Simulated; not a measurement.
Ra, configuration [Rn] 7s2.

Calculated with a radial shooting solver on a logarithmic mesh with Libxc functionals: Dirac Kohn-Sham, BLYP, spin-unpolarised, spherical densities, finite nucleus; Fermi nuclear charge, rms radius 5.7211 fm.

Energy parts (eV):
part                       energy
total                  -681371.24
kinetic                 815321.16
electron-nucleus      -1741802.54
Hartree                 257157.67
exchange-correlation    -12047.52

Orbitals (lengths in bohr, moments of r in powers of bohr; <r^-3> diverges for s and p1/2):
orbital  occ.  eigenvalue (eV)   <1/r>      <r>  <r^-3>
1s1/2       2        -103908.6   113.4  0.01457       -
2s1/2       2        -19078.03   28.42  0.06046       -
2p1/2       2        -18384.03   28.39  0.04921       -
2p3/2       4        -15308.29   21.65  0.05889   30090
3s1/2       2        -4731.009   10.38   0.1572       -
3p1/2       2        -4412.699   10.30   0.1480       -
3p3/2       4        -3712.624   8.523   0.1655    7320
3d3/2       4        -3194.758   8.426   0.1431    1296
3d5/2       6        -3049.550   8.052   0.1484    1022
4s1/2       2        -1159.768   4.439   0.3438       -
4p1/2       2        -1017.805   4.331   0.3430       -
4p3/2       4        -839.5605   3.719   0.3786    1879
4d3/2       4        -609.6043   3.533   0.3779   308.3
4d5/2       6        -576.4924   3.402   0.3889   237.0
4f5/2       6        -275.4546   3.112   0.3851   56.30
4f7/2       8        -267.2230   3.062   0.3907   52.97
5s1/2       2        -240.7441   1.927   0.7325       -
5p1/2       2        -187.8469   1.814   0.7680       -
5p3/2       4        -148.6971   1.589   0.8495   410.0
5d3/2       4         -71.7741   1.351   0.9795   52.69
5d5/2       6         -66.2226   1.303    1.011   39.86
6s1/2       2         -34.4662  0.7847    1.678       -
6p1/2       2         -20.4838  0.6798    1.918       -
6p3/2       4         -14.8539  0.5883    2.182   56.48
6d3/2       0          -1.2924  0.3133    4.191   2.300
6d5/2       0          -1.0632  0.2926    4.494   1.582
7s1/2       2          -3.1306  0.2642    4.744       -
7p1/2       0          -1.1497  0.1931    6.461       -
7p3/2       0          -0.7932  0.1663    7.492   3.537

The highest occupied level is 7s1/2 at -3.131 eV. Summed over all electrons, <r^2> = 110.2 bohr^2, which gives a Langevin (diamagnetic) susceptibility term of -87.3 x 10^-6 cm^3/mol. The electron density at the nucleus is 4.436e+06 e/bohr^3.

Time and hardware: the run behind this took 0.21 s of wall time on one thread (processor not recorded).
